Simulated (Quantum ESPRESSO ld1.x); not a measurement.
Values are calculated unless marked as measured or tabulated.
Question: Coherent X-ray form factor from a spherical all-electron density. Code: ld1.x of Quantum ESPRESSO 7.5. Model: Dirac Kohn-Sham, LDA (Slater exchange, VWN5 correlation), spin-unpolarised, spherical densities, point nucleus.

sin(theta)/lambda (1/angstrom)  f0 (electrons)
0.05                                    82.677
0.1                                     79.340
0.15                                    75.154
0.2                                     70.895
0.25                                    66.850
0.3                                     63.068
0.4                                     56.249
0.5                                     50.358
0.6                                     45.341
0.8                                     37.413
1                                       31.318
1.25                                    25.316
1.5                                     20.863
2                                       15.731

The species is in the configuration that NIST lists as its ground one. Which atom or ion scatters so?

Answer: Neutral polonium, [Hg] 6p4. Extrapolating in s^2 from the first two rows gives f0(0) = 83.8, near the electron count 84; among species with that count, the fall with angle is slower the higher Z, and the table is that of Z = 84; from so few rows the species is fixed only to a neighbour or two.

The calculation behind this needed 1.4 s on one thread (processor not recorded).
